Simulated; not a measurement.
Results of a calculation; reference values are marked as such.
All-electron atom: Ac3+ in [Rn]. Level of theory: scalar-relativistic Kohn-Sham, BLYP, spin-polarised, spherical densities, finite nucleus; Fermi nuclear charge, rms radius 5.6697 fm (a radial shooting solver on a logarithmic mesh with Libxc functionals).

Normalised radial functions P(r) = r R(r), r in bohr:

r,6s,6p
0.00102,0.0587,0.0019
0.001584,0.0770,0.0038
0.00246,0.0972,0.0077
0.003851,0.1153,0.0156
0.005979,0.1209,0.0303
0.009284,0.0982,0.0563
0.01441,0.0289,0.0959
0.02256,-0.0875,0.1408
0.03503,-0.1798,0.1494
0.05439,-0.1094,0.0543
0.08514,0.1580,-0.1441
0.1322,0.2224,-0.1888
0.2053,-0.2077,0.1336
0.3187,-0.2575,0.2676
0.4988,0.4463,-0.2720
0.7745,0.1801,-0.3443
1.203,-0.8266,0.4892
1.882,-0.7753,0.8418
2.923,-0.2072,0.3943
4.538,-0.0141,0.0580

6s: eigenvalue -61.925 eV, 5 radial nodes at r = 0.0163, 0.0666, 0.171, 0.379, 0.835 bohr, <r> = 1.59 bohr, 90 % of the charge inside 2.25 bohr. 6p: eigenvalue -41.028 eV, 4 radial nodes at r = 0.0622, 0.177, 0.411, 0.950 bohr, <r> = 1.93 bohr, 90 % of the charge inside 2.76 bohr.

Cost: the calculation behind this needed 0.3 s of wall time on one thread (processor not recorded).
